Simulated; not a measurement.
Results at the PBE0-D4/def2-TZVP geometry: HOMO energy (B3LYP/def2-TZVPP) -5.98 eV; HOMO energy (ωB97M-V/def2-TZVPP) -8.35 eV; size of the dipole moment (B3LYP/def2-TZVPP) 0.18 D.

Which molecule gave them?
A. `NC(O)(F)[SiH2]O`
B. `[SiH3]SB1BC1`
C. `CB1C[Se]1`
D. `[Br][Al]1[CH2][CH2]1`

D. The others give `CB1C[Se]1`: -6.65, -8.99, 1.65; `[SiH3]SB1BC1`: -6.96, -9.31, 2.23; `NC(O)(F)[SiH2]O`: -7.38, -9.95, 1.30.

B3LYP here is the variant with VWN-RPA as its local correlation; programs differ in this.

Wall times of runs on species here: PBE0-D4/def2-TZVP vibrational analysis (3 runs), 2.1 to 3.3 min each. They ran on 2 to 4 threads of Arm Neoverse V1 (where recorded). Some shared hosts; development build.
